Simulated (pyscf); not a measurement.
`[OH][SiH]([OH])[O][SiH3]` → `[O]=[SiH][OH]` + `[OH][SiH3]`, an elimination (singlet surface; H–O, O–Si broken, H–O formed). Structures and frequencies: ωB97X-D3(BJ)/def2-SVP in PySCF. Energies in kcal/mol from the reactant's lowest minimum found.

Small-basis levels: PySCF, no dispersion term, spherical d functions. 

Task: In single points BP86/6-31G* puts the saddle at 45.2 kcal/mol and the reaction energy at +62.6 kcal/mol. Should these be trusted to within a few kcal/mol? Compare with ωB97M-D3(BJ)/def2-TZVP.

Result: ωB97M-D3(BJ)/def2-TZVP gives ΔE‡ = 53.8 kcal/mol and ΔE = +71.2 kcal/mol. BP86/6-31G* lies 8.6 kcal/mol under it in the barrier and 8.6 kcal/mol under it in the reaction energy, so on this step it does not hold to within 3.0 kcal/mol. ωB97M-D3(BJ)/def2-TZVP has limits of its own. On the product side the descent ends in an adduct with a O–Si contact, 21.8 kcal/mol under the separated species and 2.5 kcal/mol under the saddle at ωB97X-D3(BJ)/def2-TZVP. At ωB97M-D3(BJ) the saddle lies under the separated products, which points to a path from their complex (located at ωB97X-D3(BJ) alone), and parting the products costs more than the saddle. What is counted as broken (O–Si) persists as a longer contact in the product adduct; parting that adduct is a step of its own. O=SiH–OH lies 9.8 kcal/mol over its isomer HO–Si:–OH [singlet] (electronic energy, ωB97M-D3(BJ)/def2-TZVP). One saddle was located; it need not be the lowest between these sides.
